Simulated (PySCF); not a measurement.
MgO (SMILES [O]=[Mg]), singlet, at a GFN2-xTB geometry (such geometries of metal compounds can be far from the true shape); HF/6-31G run with PySCF.

This input is right and runs as meant.

The PySCF input:
```python
from pyscf import gto, scf

mol = gto.M(
    atom='''
Mg   -0.00000000   -0.00000000   -0.65696814
O     0.00000000    0.00000000    0.98545221
''',
    basis='6-31g',
    verbose=5,
)

mf = scf.RHF(mol)
mf.kernel()
mf.analyze()
```

It converges to -274.29342 Eh.

Edit:
```diff
     basis='6-31g',
+    unit='Bohr',
 )
```

### Question
What does the program do after this edit?

### Answer
unit='Bohr' was typed over coordinates in ångström. The run ends without an error, but with the wrong result: -272.46384 Eh against -274.29342 Eh for the correct input (1148.1 kcal/mol). Signs: nuclear repulsion 58.45 Eh in place of 30.93 Eh.

Edit:
```diff
     basis='6-31g',
+    max_memory=4,
 )
```

### Question
What happens when this is run?

### Answer
max_memory was typed in GB, but PySCF reads MB. The program accepts it and gives the same energy as the correct input, -274.29342 Eh, so here the slip does no harm.

Edit:
```diff
     basis='6-31g',
+    spin=2,
 )
-mf = scf.RHF(mol)
+mf = scf.UHF(mol)
 mf.kernel()
```

### Question
What happens when this is run?

### Answer
The spin was typed as 2, another state of the same parity. The run ends without an error, but with the wrong result: -274.37729 Eh against -274.29342 Eh for the correct input (-52.63 kcal/mol). Signs: electrons (alpha, beta) 11, 9 in place of 10, 10; <S^2> 2.00 in place of 0.00.
